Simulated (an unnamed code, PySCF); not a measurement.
In(OH)3(OH2) (H₅InO₄), SMILES O.[OH][In]([OH])[OH] (of its parts, which are bonded in the computed structure), neutral, multiplicity 1. Atoms are numbered in the order given.

```xyz
10

In     0.1825    -0.0875    -0.1041
O      1.0043     1.6409    -0.6813
H      1.9515     1.6644    -0.5051
O      1.2295    -1.5260     0.7937
H      0.6893    -2.3150     0.9180
O     -1.6487    -0.4492    -0.9429
H     -1.7235    -0.1978    -1.8695
O     -1.4597     0.8094     1.2734
H     -2.0366     0.5347     0.5139
H     -1.4146     1.7740     1.2421
```
Charge 0, spin multiplicity 1.

Geometry: PBE0-D3(BJ)/def2-SVP. The structure was generated by enumeration; whether it is a known compound was not checked. The def2 effective core potentials stand for the cores of In; spin–orbit coupling is left out. The values are those of a single conformer.

Two levels are set side by side: PBE-D3(BJ)/def2-SVP (unnamed code) and PBE0-D3(BJ)/def2-SVP (unnamed code). Each level has its own optimised geometry; the coordinates shown are those of the second. Frequencies come from the Hessian of PySCF at each geometry. Differences are taken from unrounded values.

```
quantity                            PBE0-D3(BJ)
----------------------------------  -----------
mean bond length (Å)                      1.468
bond In1–O2 (Å)                           1.999
bond In1–O4 (Å)                           1.993
bond In1–O6 (Å)                           2.046
bond In1–O8 (Å)                           2.324
bond O2–H3 (Å)                            0.964
bond O4–H5 (Å)                            0.964
bond O6–H7 (Å)                            0.963
bond O8–H9 (Å)                            0.993
bond O8–H10 (Å)                           0.966
highest harmonic wavenumber (cm⁻¹)         3912
mean harmonic wavenumber (cm⁻¹)            1185
zero-point energy (kcal/mol)              40.67
```

Problem. What does PBE-D3(BJ) give, and how far is it from PBE0-D3(BJ)? (An estimate is asked for; the answer gives what the named calculation found.)

Solution. 
```json
[
 {"quantity": "mean bond length (Å)", "PBE-D3(BJ)": "1.491", "PBE-D3(BJ) minus PBE0-D3(BJ)": "0.023"},
 {"quantity": "bond In1–O2 (Å)", "PBE-D3(BJ)": "2.026", "PBE-D3(BJ) minus PBE0-D3(BJ)": "0.027"},
 {"quantity": "bond In1–O4 (Å)", "PBE-D3(BJ)": "2.019", "PBE-D3(BJ) minus PBE0-D3(BJ)": "0.027"},
 {"quantity": "bond In1–O6 (Å)", "PBE-D3(BJ)": "2.085", "PBE-D3(BJ) minus PBE0-D3(BJ)": "0.039"},
 {"quantity": "bond In1–O8 (Å)", "PBE-D3(BJ)": "2.361", "PBE-D3(BJ) minus PBE0-D3(BJ)": "0.038"},
 {"quantity": "bond O2–H3 (Å)", "PBE-D3(BJ)": "0.977", "PBE-D3(BJ) minus PBE0-D3(BJ)": "0.013"},
 {"quantity": "bond O4–H5 (Å)", "PBE-D3(BJ)": "0.978", "PBE-D3(BJ) minus PBE0-D3(BJ)": "0.013"},
 {"quantity": "bond O6–H7 (Å)", "PBE-D3(BJ)": "0.976", "PBE-D3(BJ) minus PBE0-D3(BJ)": "0.013"},
 {"quantity": "bond O8–H9 (Å)", "PBE-D3(BJ)": "1.015", "PBE-D3(BJ) minus PBE0-D3(BJ)": "0.022"},
 {"quantity": "bond O8–H10 (Å)", "PBE-D3(BJ)": "0.978", "PBE-D3(BJ) minus PBE0-D3(BJ)": "0.012"},
 {"quantity": "highest harmonic wavenumber (cm⁻¹)", "PBE-D3(BJ)": "3718", "PBE-D3(BJ) minus PBE0-D3(BJ)": "-194"},
 {"quantity": "mean harmonic wavenumber (cm⁻¹)", "PBE-D3(BJ)": "1136", "PBE-D3(BJ) minus PBE0-D3(BJ)": "-49"},
 {"quantity": "zero-point energy (kcal/mol)", "PBE-D3(BJ)": "38.99", "PBE-D3(BJ) minus PBE0-D3(BJ)": "-1.68"}
]
```

Exact exchange shortens and stiffens bonds; PBE has none. Differences between two approximate levels are no errors against the true value.
